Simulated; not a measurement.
The numbers below are computed, except where a source is named.
All-electron atom: Pr V in [Xe] 4f1.

Level of theory: scalar-relativistic Kohn-Sham, PW91, spin-unpolarised, spherical densities, point nucleus (a radial shooting solver on a logarithmic mesh with Libxc functionals).

Energy parts (eV):
part                      energy
total                 -251314.85
kinetic                266942.43
electron-nucleus      -606947.24
Hartree                 94544.59
exchange-correlation    -5854.64

Orbitals (lengths in bohr, moments of r in powers of bohr; <r^-3> diverges for s and p1/2):
\begin{tabular}{lrrr}
orbital & occ. & eigenvalue (eV) & <r^-3> \\ \hline
1s & 2 & -41872.02 & - \\
2s & 2 & -6779.676 & - \\
2p & 6 & -6071.594 & 8483 \\
3s & 2 & -1504.978 & - \\
3p & 6 & -1280.760 & 1712 \\
3d & 10 & -965.8577 & 234.1 \\
4s & 2 & -340.2907 & - \\
4p & 6 & -266.6123 & 375.7 \\
4d & 10 & -161.0969 & 42.77 \\
4f & 1 & -48.6582 & 5.533 \\
5s & 2 & -81.0656 & - \\
5p & 6 & -61.4111 & 63.05 \\
5d & 0 & -35.9207 & 5.089 \\
6s & 0 & -30.1065 & - \\
6p & 0 & -24.3941 & 15.36 \\
\end{tabular}

The highest occupied level is 4f at -48.658 eV. Summed over all electrons, <r^2> = 34.29 bohr^2, which gives a Langevin (diamagnetic) susceptibility term of -27.2 x 10^-6 cm^3/mol. For comparison, the ionisation energy in NIST's Atomic Spectra Database is 57.53 eV (semi-empirical). In exact Kohn-Sham theory the highest level is minus the ionisation energy, but local and semilocal functionals leave it too shallow, through self-interaction and a potential that decays too fast; potentials with the right tail come closer. The density falls to 0.001 e/bohr^3 at r = 3.27 bohr.

Beside tabulated values, note that spin-unpolarised runs miss the spin-polarisation part of the exchange energy of open shells.

Run time: the calculation behind this took 0.16 s of wall time on one thread (processor not recorded).
